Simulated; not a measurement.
Kinetic energies: the exact non-interacting value of the Kohn-Sham orbitals and orbital-free approximations, in hartree. Species: Mg [Ne] 3s2; Tc [Kr] 4d5 5s2; Th4+ [Rn]; Mn2+ [Ar] 3d5. Method: non-relativistic Kohn-Sham, exchange-only PBE, spin-polarised, spherical densities, point nucleus; computed with a radial shooting solver on a logarithmic mesh with Libxc functionals. Every spin shell is full or empty, so the densities are truly spherical. Functionals are evaluated on that one density, not self-consistently.

functional           Mg       Tc     Th4+     Mn2+
exact           199.547  4204.26  24355.7  1148.90
Thomas-Fermi     183.70   3971.7    23277   1072.8
von Weizsacker   132.21   1837.4   8288.5   606.28
TF + vW/9        198.39   4175.9    24198   1140.1
TF + vW/5        210.14   4339.2    24934   1194.0
APBEK            199.94   4210.3    24371   1149.9
revAPBEK         200.79   4218.4    24402   1153.0
Perdew 92        198.42   4176.3    24199   1140.3
Thakkar          199.45   4183.0    24162   1144.4
Pearson          195.54   4164.0    24164   1133.5
LKT              267.53   5060.2    28067   1441.7

Timing: 4 timed runs behind this took 0.11 to 0.27 s of wall time each, on one thread (processor not recorded).
